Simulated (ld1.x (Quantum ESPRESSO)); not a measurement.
# Pa (Z = 91): ultrasoft pseudisation with PBE, scalar-relativistic reference atom.

```
Element                 : Pa (Z = 91)
Generator               : ld1.x (Quantum ESPRESSO) 7.5
Type                    : ultrasoft
Functional              : PBE
Relativity              : scalar-relativistic
Frozen core             : [Xe] 4f14
Valence charge          : 23
Reference configuration : 5d10 5f1.5 6s2 6p6 6d1.5 7s2 7p0
Partial waves           : 6s (bound): rcut 1.90, rcutus 2.20 bohr; 7s (bound): rcut 1.90, rcutus 2.20 bohr; 6p (bound): rcut 2.40, rcutus 3.05 bohr; 7p (bound, empty): rcut 2.40, rcutus 3.05 bohr; 5d (bound): rcut 0.30, rcutus 0.40 bohr; 6d (bound): rcut 0.30, rcutus 0.40 bohr; 5f (bound): rcut 1.75, rcutus 1.90 bohr; 5f channel at 0.15 Ry: rcut 1.75, rcutus 1.90 bohr
Local potential         : all-electron potential smoothed inside 0.45 bohr (lloc = -1)
Core correction         : Bessel-smoothed model core inside 0.40 bohr
Augmentation charge     : PSQ, inside the norm-conserving radii
```

Task: Does the generator finish with these settings?

Result: No. ld1.x (Quantum ESPRESSO) 7.5 stopped with "compute_chi: chi too large beyond r_c": the function χ = (ε − T − V_loc)φ does not vanish beyond the cutoff radius. The 5d radius of 0.40 bohr lies inside the outermost node of the all-electron wave at 0.43 bohr.

The calculation behind this lasted 0.24 s of wall time on one thread (processor not recorded).
